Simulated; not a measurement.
The numbers below are computed, except where a source is named.
Be IV, 1 electrons, occupied as 1s1 (the NIST ground configuration). Level of theory: scalar-relativistic Kohn-Sham, exchange-only B88, spin-polarised, spherical densities, finite nucleus; open shells are filled with parallel spins first; Fermi nuclear charge, rms radius 2.519 fm (a radial shooting solver on a logarithmic mesh with Libxc functionals).

Radial electron density D(r) = 4 pi r^2 rho(r):

r (bohr)  D(r) (e/bohr)
0.02691          0.1514
0.03133          0.1980
0.03618          0.2539
0.04212          0.3279
0.04904          0.4201
0.05709          0.5333
0.06646          0.6699
0.07737          0.8310
0.09007           1.016
0.1049            1.222
0.1221            1.440
0.1421            1.660
0.1654            1.863
0.1926            2.028
0.2224            2.126
0.259             2.148
0.3015            2.070
0.3509            1.887
0.4086            1.614
0.4756            1.282
0.5537           0.9347
0.6446           0.6167
0.7504           0.3626
0.8736           0.1866
1.017           0.08221
1.184           0.03027
1.378          0.009049

D(r) has 1 maximum, at r = 0.249 bohr.

Time and hardware: the run behind this took 0.04 s of wall time on one thread (processor not recorded).
